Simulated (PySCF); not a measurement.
Isomers C9H8O2:

A. `C1=CC(c2ccco2)C=CO1`
B. `C1=COC(c2ccco2)=CC1`
C. `InChI=1S/C9H8O2/c10-6-7-1-2-9-8(5-7)3-4-11-9/h1-5,10H,6H2`
D. SMILES O=Cc1cccc2c1COC2

Spectrum 1. ¹H NMR (400 MHz, computed): δ 7.47 (m, 1H), 6.74 (m, 1H), 6.66 (m, 1H), 6.59 (d, 1H), 5.59 (t, 1H), 4.87 (m, 1H), 3.18 (m, 2H). ¹³C{¹H} NMR (computed): δ 155.5 (C), 149.7 (C), 148.2 (CH), 146.9 (CH), 118.2 (CH), 113.9 (CH), 105.9 (CH), 101.8 (CH), 25.1 (CH2).

Spectrum 2. ¹H NMR (400 MHz, computed): δ 7.29 (m, 1H), 6.73 (m, 1H), 6.68 (m, 1H), 6.58 (d, 2H), 4.99 (m, 2H), 4.13 (m, 1H). ¹³C{¹H} NMR (computed): δ 169.7 (C), 146.3 (CH), 143.6 (CH), 118.8 (CH), 118.8 (CH), 110.3 (CH), 34.4 (CH).

Spectrum 3. ¹H NMR (400 MHz, computed): δ 10.33 (s, 1H), 7.82 (m, 1H), 7.77 (m, 1H), 7.73 (m, 1H), 5.93 (s, 2H), 5.56 (s, 2H). ¹³C{¹H} NMR (computed): δ 197.2 (CH), 151.6 (C), 148.6 (C), 137.8 (CH), 134.4 (C), 132.8 (CH), 131.8 (CH), 80.9 (CH2), 78.0 (CH2).

Spectrum 4. ¹H NMR (400 MHz, computed): δ 8.29 (s, 1H), 7.79 (m, 1H), 7.73 (d, 1H), 7.48 (d, 1H), 7.10 (m, 1H), 4.95 (s, 2H), 0.34 (br s, 1H). ¹³C{¹H} NMR (computed): δ 160.6 (C), 151.6 (CH), 142.6 (C), 135.2 (C), 128.9 (CH), 128.8 (CH), 116.3 (CH), 113.5 (CH), 72.5 (CH2).

[PySCF 2.14.0 with density-fitted response routines: shieldings: GIAO PBE0/pcSseg-1; GFN2-xTB structure; a single conformation; rapidly exchanging positions averaged; relativity neglected; gas phase]

Referencing at the same level of theory: TMS for ¹H, ¹³C. Where no couplings were computed, multiplicities follow the n + 1 count of equivalent neighbours, and m marks all less simple cases (inequivalent or close neighbours, rings, F or P nearby). Shifts are as computed. Against solution values, carbons near 30 ppm lie about +3 ppm off and those near 130 ppm about +5 ppm. Of 1211 compounds with measured shifts, 218 miss one by over three times the rms of a fit or turn the order of signals round; such compounds aren't used in these exercises. OH and NH positions are gas-phase values without hydrogen bonding to other molecules.

Task: Match each spectrum to its structure.

Result: 1–B, 2–A, 3–D, 4–C.

- Spectrum 1 (B): 9 ¹³C signals; δC 149.7 is an alkene carbon bearing oxygen; δC 148.2 is an alkene carbon bearing oxygen.
- Spectrum 2 (A): 7 ¹³C signals; δC 146.3 is an alkene carbon bearing oxygen; δC 110.3 is a β carbon of an enol-ether or enamine type C=C.
- Spectrum 3 (D): 9 ¹³C signals; δC 197.2 is an aldehyde carbonyl carbon; δC 137.8 is an aromatic CH.
- Spectrum 4 (C): 9 ¹³C signals; δC 128.9 is an aromatic CH; δC 128.8 is an aromatic CH.

Run times: 4 timed runs behind this (PBE0/pcSseg-1 NMR shielding; inputs of 19 atoms) needed 30 s to 3.8 min of wall time each, on one thread of Intel Xeon at 2.5 GHz (where recorded). Some hosts were shared, so the times are rough.
